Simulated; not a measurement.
Values are calculated unless marked as measured or tabulated.
Problem. The mean radii <r> (bohr) of the occupied orbitals of an atom or ion are listed with their occupations. Code: a radial shooting solver on a logarithmic mesh with Libxc functionals. Model: non-relativistic Kohn-Sham, r2SCAN, spin-polarised, spherical densities, point nucleus; meta-GGA in the generalised Kohn-Sham scheme.

orbital  occ.      <r>
1s up       1  0.01291
1s down     1  0.01291
2s up       1  0.05355
2s down     1  0.05355
2p up       3  0.04504
2p down     3  0.04504
3s up       1   0.1309
3s down     1   0.1309
3p up       3   0.1235
3p down     3   0.1235
3d up       5   0.1061
3d down     5   0.1061
4s up       1   0.2680
4s down     1   0.2680
4p up       3   0.2647
4p down     3   0.2647
4d up       5   0.2554
4d down     5   0.2554
4f up       7   0.2336
4f down     7   0.2336
5s up       1   0.5174
5s down     1   0.5174
5p up       3   0.5274
5p down     3   0.5274
5d up       5   0.5500
5d down     5   0.5500
5f up       7   0.6027
5f down     7   0.6026
6s up       1    1.043
6s down     1    1.043
6p up       3    1.109
6p down     3    1.109
6d up       5    1.313
6d down     5    1.310
7s up       1    2.489
7s down     1    2.493
7p up       3    2.939
7p down     2    2.966

Name the element and its charge. Open shells, if any, are filled with parallel spins first.

Solution. Z = 117, tennessine, charge 0: Ts in [Rn] 5f14 6d10 7s2 7p5. The 1s radius gives Z: for a bare nucleus <r> = 1.5/Z, 0.01282 bohr for Z = 117, and screening makes it slightly larger (0.01291 here). The occupations add up to 117, and the charge is Z minus that.

Time and hardware: the calculation behind this needed 0.35 s on one thread of Arm Neoverse N1. The host was shared with other jobs.
